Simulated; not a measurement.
Values are calculated unless marked as measured or tabulated.
Species: neutral plutonium. Configuration: [Rn] 5f6 7s2. Level of theory: Dirac Kohn-Sham, PBE, spin-unpolarised, spherical densities, finite nucleus; open shells fill j = l - 1/2 first; Fermi nuclear charge, rms radius 5.8948 fm (a radial shooting solver on a logarithmic mesh with Libxc functionals).

Normalised radial functions P(r) = r R(r) (large component), r in bohr:

```
   r/bohr * 5d5/2, o 6p1/2, + 5f5/2 (the largest magnitude, 1.26, reaches the edge; | marks zero, & curves that meet)
 0.000862                             &
  0.00102                             &
 0.001197                             &
 0.001404                             &
 0.001648                             &
 0.001934                             &
 0.002269                             &o
 0.002663                             &o
 0.003125                             &o
 0.003697                             &o
 0.004339                             &o
 0.005091                             &o
 0.005975                             &o
 0.007011                             & o
 0.008228                             & o
 0.009656                             & o
  0.01133                             &  o
   0.0134                             &  o
  0.01573                             +* o
  0.01846                             +*  o
  0.02166                             +*  o
  0.02542                             + * o
  0.02983                             +  &
  0.03501                             +  o*
  0.04108                             + o  *
   0.0486                             o+     *
  0.05703                            o|+      *
  0.06692                          o  |+        *
  0.07853                         o   | +        *
  0.09216                        o    |  +      *
   0.1082                        o    |   +    *
   0.1269                          o  |     &
   0.1489                             o*     +
   0.1762                        *    |   o    +
   0.2068                   *         |     o  +
   0.2426               *             |      o +
   0.2847              *              |     o +
   0.3341                  *          |o    +
   0.3921                         &   | +
   0.4601                    o     +  |     *
     0.54                  o  +       |               *
   0.6388                +    o       |                       *
   0.7496            +              o |                          *
   0.8797          +                  |     o                   *
    1.032          +                  |            o       *
    1.211           +                 |               *  o
    1.422             +               |         *         o
    1.668               +             |     *            o
    1.958                  +          |  *           o
    2.316                     +       |*        o
    2.718                       +     *      o
    3.189                         +   *   o
    3.743                          +  * o
    4.392                           + *o
    5.154                            +&
    6.048                            +&
    7.098                            +&
    8.396                             &
    9.853                             &
    11.56                             &
    13.57                             &
```

5d5/2: eigenvalue -101.09 eV, 2 radial nodes at r = 0.154, 0.418 bohr, <r> = 0.857 bohr, 90 % of the charge inside 1.25 bohr. 6p1/2: eigenvalue -29.636 eV, 4 radial nodes at r = 0.0504, 0.149, 0.347, 0.783 bohr, <r> = 1.60 bohr, 90 % of the charge inside 2.31 bohr. 5f5/2: eigenvalue -2.088 eV, 1 radial node at r = 0.416 bohr, <r> = 1.43 bohr, 90 % of the charge inside 2.38 bohr.

Timing: the calculation behind this took 0.27 s on one thread (processor not recorded).
